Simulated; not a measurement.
Ag(CNMe)Cl (C2H3AgClN). The state is a singlet with charge 0. Geometry r2SCAN-D4/def2-SVP; atoms count from 1.

```xyz
8

Ag    0.969    1.316   -2.250
C     0.277    0.377   -0.642
C    -0.622   -0.844    1.445
Cl    1.764    2.389   -4.094
N    -0.131   -0.180    0.302
H     0.212   -1.098    2.115
H    -1.139   -1.768    1.145
H    -1.329   -0.192    1.979
```

In the def2 sets Ag takes a core potential; there is no spin–orbit coupling. Another isomer (singlet) lies 0.52 eV lower at PBE0-D4/def2-TZVP; other spin states weren't run for this one.

Estimate the Mulliken populations from the PBE0/def2-TZVP orbitals of the program.


```json
{"atom": "Ag1", "charge (e)": "0.23", "d electrons": "9.69"}
{"atom": "C2", "charge (e)": "-0.09", "d electrons": "–"}
{"atom": "C3", "charge (e)": "-0.27", "d electrons": "–"}
{"atom": "Cl4", "charge (e)": "-0.49", "d electrons": "–"}
{"atom": "N5", "charge (e)": "0.09", "d electrons": "–"}
{"atom": "H6", "charge (e)": "0.18", "d electrons": "–"}
{"atom": "H7", "charge (e)": "0.18", "d electrons": "–"}
{"atom": "H8", "charge (e)": "0.18", "d electrons": "–"}
```
Mulliken values depend strongly on the basis.

And the Mayer bond orders between heavy atoms (over 0.3)?

Ag1–C2 0.72 (1.99 Å); Ag1–Cl4 0.92 (2.28 Å); C2–N5 2.39 (1.17 Å); C3–N5 0.91 (1.41 Å).
